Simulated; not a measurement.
The numbers below are computed, except where a source is named.
Bi24+, configuration [Kr] 4d10 4f13. Level of theory: Dirac Kohn-Sham, LDA (Slater exchange, Perdew-Wang correlation), spin-unpolarised, spherical densities, finite nucleus; open shells fill j = l - 1/2 first; Fermi nuclear charge, rms radius 5.5211 fm (a radial shooting solver on a logarithmic mesh with Libxc functionals).

Normalised radial functions P(r) = r R(r) (large component), r in bohr:

| r | 4f5/2 | 4f7/2 |
|---|---|---|
| 0.001831 | 0.0000 | 0.0000 |
| 0.002346 | 0.0000 | 0.0000 |
| 0.003006 | 0.0000 | 0.0000 |
| 0.003852 | 0.0000 | 0.0000 |
| 0.004897 | 0.0000 | 0.0000 |
| 0.006275 | 0.0000 | 0.0000 |
| 0.008042 | 0.0001 | 0.0001 |
| 0.01031 | 0.0003 | 0.0002 |
| 0.01321 | 0.0006 | 0.0005 |
| 0.01679 | 0.0015 | 0.0012 |
| 0.02151 | 0.0035 | 0.0030 |
| 0.02757 | 0.0080 | 0.0071 |
| 0.03533 | 0.0181 | 0.0163 |
| 0.04491 | 0.0387 | 0.0355 |
| 0.05755 | 0.0812 | 0.0757 |
| 0.07375 | 0.1621 | 0.1531 |
| 0.0945 | 0.3035 | 0.2899 |
| 0.1201 | 0.5181 | 0.4996 |
| 0.154 | 0.8235 | 0.8009 |
| 0.1973 | 1.1767 | 1.1533 |
| 0.2528 | 1.4849 | 1.4662 |
| 0.3214 | 1.6245 | 1.6155 |
| 0.4118 | 1.5241 | 1.5273 |
| 0.5278 | 1.1950 | 1.2073 |
| 0.6763 | 0.7539 | 0.7686 |
| 0.8597 | 0.3691 | 0.3799 |
| 1.102 | 0.1222 | 0.1273 |
| 1.412 | 0.0248 | 0.0262 |

4f5/2: eigenvalue -759.21 eV, 0 radial nodes, <r> = 0.409 bohr, 90 % of the charge inside 0.634 bohr. 4f7/2: eigenvalue -753.01 eV, 0 radial nodes, <r> = 0.414 bohr, 90 % of the charge inside 0.640 bohr.

Cost: the run behind this needed 0.12 s of wall time on one thread (processor not recorded).
